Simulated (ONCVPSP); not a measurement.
What the settings do to the ONCV potential of plutonium

Base potential:

plutonium (Pu), optimised norm-conserving Vanderbilt (ONCV), made with ONCVPSP 4.0.1 (PBE, scalar-relativistic). Core [Xe] 4f14 5d10 6s2, reference 5f6 6p6 7s2. Waves: 7s: rc 3.80 bohr, ncon 4, nbas 7, qcut 2 1/bohr, 2 projectors, debl 3.8 Ha; 6p: rc 2.65 bohr, ncon 3, nbas 6, qcut 5.3 1/bohr, 2 projectors, debl 0.4 Ha; d scattering state at 0.45 Ha: rc 3.75 bohr, ncon 3, nbas 7, qcut 2.3 1/bohr, 2 projectors, debl 1.6 Ha; 5f: rc 1.15 bohr, ncon 4, nbas 7, qcut 8.7 1/bohr, 2 projectors, debl 1.2 Ha. Local part: polynomial inside 0.95 bohr (lpopt 5, dvloc0 1 Ha). Core correction: Teter function, fcfact 5.75, rcfact 1.75.

In the p channel the program set the typed energies aside and used -0.822, 0.250 Ha. In the d channel the program set the typed energies aside and used -0.048, 1.552 Ha.

All-electron outer shells of the reference configuration (PBE, scalar-relativistic, ld1.x):

```csv
shell,level (eV),outermost node (bohr),outermost maximum (bohr)
6p,-22.38,0.85,1.56
7s,-3.85,1.69,3.47
5f,-1.97,0.42,0.99
```

Cutoffs, loose and tight: the cutoffs (Ha) at which the residual kinetic energy of the hardest occupied pseudo-wave falls to 1 and 0.1 mHa per electron. They do not see the model core or the augmentation charge, which bear on the density cutoff. Test errors are all-electron minus pseudo excitation energies from the reference, over the configurations 5f6 6p6 7s1; 5f6 6p6 7s0; 5f5 6p6 7s0; 5f5 6p6 6d1 7s2. A dash means not determined; rows that change the core or the reference have their own tests. The largest error is taken over the tests solved by every variant that gives reliable tests at all: 5f5 6p6 6d1 7s2; 5f6 6p6 7s0; 5f6 6p6 7s1.

A true bound ghost makes a file unfit for plane-wave use even where its test errors are small: the radial tests pick states by their node count and pass the ghost by.

```csv
change,outcome,"cutoff, loose","cutoff, tight",bound ghosts,GHOST(+) flags above zero,largest test error (meV)
base,"generated, projector energies reset by the program",140 Ha,161 Ha,"s, p, d",s,-181
d: rc 4.14,"generated, projector energies reset by the program",140 Ha,161 Ha,"s, p, d","s, d",-221
"core correction Teter function, fcfact 5.75, rcfact 1.62","generated, projector energies reset by the program",140 Ha,161 Ha,"s, p, d",s,-175
"local potential polynomial inside 0.95 bohr (lpopt 5, dvloc0 2 Ha)","generated, projector energies reset by the program",140 Ha,161 Ha,"s, p, d","s, f",-183
```

Task: What comes out with this change to the base: local potential polynomial inside 1.10 bohr (lpopt 5, dvloc0 3 Ha)?

Result: outcome: generated, projector energies reset by the program; cutoff, loose: 140 Ha; cutoff, tight: 161 Ha; bound ghosts: s, p; GHOST(+) flags above zero: d, f; largest test error (meV): 4 of 4 tests not solved or not reliable.

Run times: 5 timed runs behind this took 7 to 8.4 s of wall time each (median 8.3 s), on one thread (processor not recorded).
